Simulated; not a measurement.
Reactions of C3H5N, SMILES `C=C=NC`.

Program: an electronic-structure code. Geometries: PBE0-D4/def2-TZVP. ΔE: electronic, gas phase. CBS: MP2 limit from def2 TZ/QZ plus the TZ coupled-cluster correction, frozen cores. This one scheme is used for every species, atoms too. Functionals use def2-TZVPP. Open shells (•) are unrestricted, without spin–orbit coupling. Spin–orbit coupling would lower the free atoms: a little for C. Bonds to Ge are less sure, by a few kJ/mol each and by 10 to 20 or more in all where they break to atoms, as the def2 sets lack core-valence functions. Scalar relativity is left out up to krypton. Each species was taken in one conformer, which may not be the lowest.

```json
{"reaction": "`C=C=NC` → 3 C• + 5 H• + N•", "CCSD(T)/CBS(def2) (kJ/mol)": "3662"}
{"reaction": "`C=C=NC` → `[CH2]` (triplet) + `C=C=N`", "CCSD(T)/CBS(def2) (kJ/mol)": "413"}
{"reaction": "`C=C=NC` + `[NH2][Al]([OH])[SiH3]` → `C[O][Al]([NH2])[SiH3]` + `C=C=N`", "CCSD(T)/CBS(def2) (kJ/mol)": "?"}
{"reaction": "`C=C=NC` + `O=C[O][GeH3]` → `[CH3][GeH2][O]C=O` + `C=C=N`", "CCSD(T)/CBS(def2) (kJ/mol)": "-65"}
{"reaction": "`C=C=NC` → `CN1C=C1`", "CCSD(T)/CBS(def2) (kJ/mol)": "218"}
```

Task: Fill in the missing values. (Best estimate.)

Result: the program gave: `C=C=NC` + `[NH2][Al]([OH])[SiH3]` → `C[O][Al]([NH2])[SiH3]` + `C=C=N`: +39.8 kJ/mol.

Largest T1 diagnostic: 0.015, for `O=C[O][GeH3]`.

Wall-clock times of runs on species here (3 to 13 atoms): PBE0-D4/def2-TZVPP single point (8 runs), 0.5 to 4.1 s each; PBE0-D4/def2-TZVP vibrational analysis (7 runs), 1.9 s to 3.5 min each. They ran on 2 to 4 threads of various AMD EPYC, Arm Neoverse and Intel Xeon processors. The hosts were shared, so the times are rough. The program was a development build.
